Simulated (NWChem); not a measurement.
```csv
,SMILES,formula,geometry optimised at
A,C(=C\C#N)/C,C4H5N,PBE0/def2-SVP
B,CC(C)N,C3H9N,PBE0/def2-SVP
C,CNCC,C3H9N,PBE0/def2-SVP
D,N[Si@H]1C=CO1,C2H5NOSi,B3LYP/6-31G* (spherical d)
```

Rank by dipole moment, lowest first, as NWChem gives it at LDA (Slater exchange, VWN5)/def2-TZVP. Flexible species stand in one conformer each, which need not be the lowest.

C (0.83 D), B (1.32 D), D (1.61 D), A (4.87 D)
